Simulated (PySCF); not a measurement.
What settings do to a single point of At(SH)3

The sound run of At(SH)3 (singlet) uses PySCF 2.14.0, RKS PBE, At def2-SVP with ECP60, S def2-SVP, H def2-SVP; non-relativistic Hamiltonian with scalar-relativistic core potentials where named; density fitting; no spin-orbit coupling, grid (50, 194), threshold 1e-8 Eh and 55 cycles, at the relaxed geometry:

```xyz
7

At    0.4029    0.0172   -0.0455
S    -0.9108   -0.1131    2.2881
H    -0.9335    1.2442    2.4279
S    -0.9749    0.1978   -2.3374
H    -1.0597   -1.1566   -2.4792
S     3.0831   -0.0270   -0.0652
H     3.1280   -1.3896   -0.1174
```

There At1 has a Mulliken charge of 0.45 e and the dipole about the centre of mass is 0.89 D. Each run below changes one thing and starts from free metal ions and neutral atoms unless it says otherwise; with 55 cycles, smearing, a level shift and second-order steps follow where DIIS fails, and their cycles count. Energy shifts count from the sound run.

```json
{"change": "all coordinates × 1.12", "outcome": "converged", "cycles": "17", "energy shift (eV)": "1.55", "largest force component (eV/Å)": "2.68", "charge on At1 (e)": "0.33", "dipole about the centre of mass (D)": "0.85"}
{"change": "grid (10, 14)", "outcome": "converged", "cycles": "12", "energy shift (eV)": "47.71", "largest force component (eV/Å)": "2.80", "charge on At1 (e)": "0.50", "dipole about the centre of mass (D)": "1.06"}
{"change": "charge changed by -3, spin kept, limit 57 cycles", "outcome": "refused", "cycles": "–", "energy shift (eV)": "–", "largest force component (eV/Å)": "–", "charge on At1 (e)": "–", "dipole about the centre of mass (D)": "–"}
```

Problem. How does the run with this change end: start from a density of up to 30 smeared cycles (not counted)?

Solution. outcome converged, cycles 9, energy shift (eV) 0.0000, largest force component (eV/Å) 0.01, charge on At1 (e) 0.45, dipole about the centre of mass (D) 0.89.

Unsound on purpose, so not properties of the compound: grid (10, 14).

Forces carry noise of the integration grid, about 0.01 to 0.03 eV/Å.

Cost: 5 of the runs behind this (PySCF; inputs of 7 atoms) took 4.1 s to 1.9 min of wall time each (median 7.3 s), on 2 threads of Arm Neoverse N1. The hosts were shared, so the times are rough.
